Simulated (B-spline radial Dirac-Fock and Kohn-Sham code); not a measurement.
Rf²⁺: non-radiative channels of the M2 vacancy

System: Rf²⁺ in the configuration [Rn] 5f14 7s2 (predicted ground configuration).

Method: independent-particle radiative and Coulomb Auger rates from relativistic LDA hole-state orbitals, with Dirac-Fock energies. Computed with a radial finite-basis atomic code. Kinetic energies are configuration averages from the vacuum level; the two-hole energies are estimated from single-hole states.

```
transition  kinetic energy (eV)  width (meV)  share (%)
   M2-M4N1                48.58          826        4.9
   M2-M4N2                265.0          870        5.1
   M2-M3N4                379.2          217        1.3
   M2-M3N5                463.4          340        2.0
   M2-M5N2                577.1          977        5.7
   M2-M4N3                745.4          362        2.1
   M2-M3N6                904.9          448        2.6
   M2-M3N7                929.6          334        2.0
   M2-M4N4               1082.4          274        1.6
   M2-M4N5               1164.0          608        3.6
   M2-M4N6               1609.7         2640       15.5
   M2-M4N7               1630.7         4200       24.7
   M2-M4O1               1800.8          221        1.3
   M2-M4O6               2338.8          275        1.6
   M2-M4O7               2341.7          453        2.7
   M2-N2N5               4449.1          262        1.5
```

Coster-Kronig rates are the weakest part of this model and often come out 1.5 to 2.5 times too large. The listed channels hold 78 % of the non-radiative rate. Summed by principal shells, of 17.0 eV in all: MMN 75.1 %, MMO 11.9 %, MNN 8.4 %, MNO 3.0 %, MMP 0.9 %, MNP 0.3 %.
